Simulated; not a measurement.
Values are calculated unless marked as measured or tabulated.
All-electron atom: Bk V in [Rn] 5f7.

Level of theory: Dirac Kohn-Sham, PBEsol, spin-unpolarised, spherical densities, point nucleus; open shells fill j = l - 1/2 first (a radial shooting solver on a logarithmic mesh with Libxc functionals).

Energy parts (eV):
| part | energy |
|---|---|
| total | -876712.95 |
| kinetic | 1111805.27 |
| electron-nucleus | -2294558.85 |
| Hartree | 320188.36 |
| exchange-correlation | -14147.73 |

Orbitals (lengths in bohr, moments of r in powers of bohr; r(max) is where P^2 peaks):
orbital  occ.  eigenvalue (eV)    r(max)       <r^4>  small-component weight
1s1/2       2        -132013.8  0.007335   1.463e-07                1.45e-01
2s1/2       2        -25198.10   0.04464  0.00001932                3.45e-02
2p1/2       2        -24329.91   0.03137  0.00001089                3.46e-02
2p3/2       4        -19330.03   0.04099  0.00002261                2.86e-02
3s1/2       2        -6500.325    0.1264   0.0006866                1.19e-02
3p1/2       2        -6107.602    0.1167   0.0005774                1.19e-02
3p3/2       4        -4939.453    0.1357   0.0009817                1.01e-02
3d3/2       4        -4334.601    0.1039   0.0006124                9.98e-03
3d5/2       6        -4105.366    0.1088   0.0007101                9.55e-03
4s1/2       2        -1739.448    0.2807     0.01357                4.42e-03
4p1/2       2        -1560.227    0.2762     0.01365                4.31e-03
4p3/2       4        -1247.439    0.3124     0.02194                3.62e-03
4d3/2       4        -967.5068    0.2993     0.02229                3.41e-03
4d5/2       6        -911.1762    0.3095     0.02531                3.25e-03
4f5/2       6        -542.3842    0.2598     0.02461                2.91e-03
4f7/2       8        -527.0548    0.2641     0.02614                2.84e-03
5s1/2       2        -429.8380    0.5748      0.2280                1.50e-03
5p1/2       2        -357.5312    0.5883      0.2671                1.40e-03
5p3/2       4        -278.5092    0.6614      0.4333                1.15e-03
5d3/2       4        -173.3969    0.7044      0.6819                9.39e-04
5d5/2       6        -161.5827    0.7275      0.7848                8.85e-04
6s1/2       2         -96.9069     1.201       4.994                3.82e-04
6p1/2       2         -74.8018     1.296       7.486                3.15e-04
6p3/2       4         -60.8465     1.485       12.94                2.40e-04
5f5/2       6         -47.8534    0.8760       3.953                4.81e-04
5f7/2       1         -46.1767    0.8927       4.363                4.61e-04

The highest occupied level is 5f7/2 at -46.177 eV. Summed over all electrons, <r^2> = 45.69 bohr^2, which gives a Langevin (diamagnetic) susceptibility term of -36.2 x 10^-6 cm^3/mol. The density falls to 0.001 e/bohr^3 at r = 3.26 bohr. For comparison, the ionisation energy in NIST's Atomic Spectra Database is 56 eV (theoretical). In exact Kohn-Sham theory the highest level is minus the ionisation energy, but local and semilocal functionals leave it too shallow, through self-interaction and a potential that decays too fast; potentials with the right tail come closer.

Beside tabulated values, note that spin-unpolarised runs miss the spin-polarisation part of the exchange energy of open shells.

Run time: the calculation behind this took 0.29 s (wall time) on one thread (processor not recorded).
